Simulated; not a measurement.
Hf2C2. The state is a triplet with charge 0. Geometry B3LYP-D4/def2-TZVP; atoms count from 1.

Cartesian coordinates in Å:
```
Hf -1.7493 0.1888 0.8266
Hf 1.7701 -0.1911 -0.8364
C -0.1165 0.6053 -0.3576
C 0.0957 -0.6030 0.3674
```

In the def2 sets Hf takes a core potential; there is no spin–orbit coupling. The charge 0 triplet is spin-contaminated (final ⟨S²⟩ up to 2.37, 2.00 for a pure state). The structure comes from a short search, and lower isomers may exist.

(1) Estimate the Mulliken populations from the PBE0/def2-TZVP orbitals of the program.

(2) Where does the spin sit?

(3) And the Mayer bond orders between bonded heavy atoms (over 0.3)?

Results:

(1) 
```
atom  charge (e)  spin (α − β)  d electrons
 Hf1        0.39          1.91         2.30
 Hf2        0.27         -0.01         1.84
  C3       -0.33          0.05            –
  C4       -0.33          0.05            –
```
Mulliken values and Mayer orders depend strongly on the basis.

(2) Summed by element: Hf 1.91, C 0.09, of 2 unpaired in all. Largest on single atoms: Hf1 1.91, C3 0.05, C4 0.05.

(3) Hf1–Hf2 0.35 (3.91 Å); Hf1–C3 1.24 (2.06 Å); Hf1–C4 1.24 (2.06 Å); Hf2–C3 1.09 (2.10 Å); Hf2–C4 1.09 (2.10 Å); C3–C4 0.96 (1.42 Å).
